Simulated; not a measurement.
Exchange energies: the exact (Fock) value of the Kohn-Sham orbitals and density-functional approximations, in hartree. Species: Th4+ [Rn]; Rb+ [Kr]; Ca2+ [Ar]; He [He]. Method: non-relativistic Kohn-Sham, r2SCAN, spin-polarised, spherical densities, point nucleus; meta-GGA in the generalised Kohn-Sham scheme; computed with a radial shooting solver on a logarithmic mesh with Libxc functionals. Every spin shell is full or empty, so the densities are truly spherical. Functionals are evaluated on that one density, not self-consistently.

\begin{tabular}{lrrrr}
functional & Th4+ & Rb+ & Ca2+ & He \\ \hline
exact & -414.765 & -97.7577 & -34.9581 & -1.02091 \\
LDA & -399.53 & -92.378 & -32.348 & -0.88097 \\
B88 & -414.80 & -97.791 & -34.936 & -1.0227 \\
PBE & -413.14 & -97.324 & -34.750 & -1.0110 \\
PBEsol & -407.41 & -95.285 & -33.788 & -0.96508 \\
revPBE & -413.47 & -97.502 & -34.876 & -1.0261 \\
RPBE & -413.59 & -97.568 & -34.919 & -1.0288 \\
PW91 & -414.71 & -97.747 & -34.899 & -1.0142 \\
SOGGA & -407.38 & -95.269 & -33.776 & -0.96291 \\
G96 & -416.50 & -98.055 & -34.984 & -1.0258 \\
APBE & -415.47 & -98.135 & -35.124 & -1.0277 \\
Tao-Mo & -411.12 & -97.078 & -34.860 & -1.0290 \\
TASK & -407.38 & -95.407 & -33.945 & -1.0270 \\
MVS & -414.87 & -97.810 & -34.899 & -1.0275 \\
\end{tabular}

Timing: 4 timed runs behind this took 0.07 to 0.26 s of wall time each, on one thread (processor not recorded).
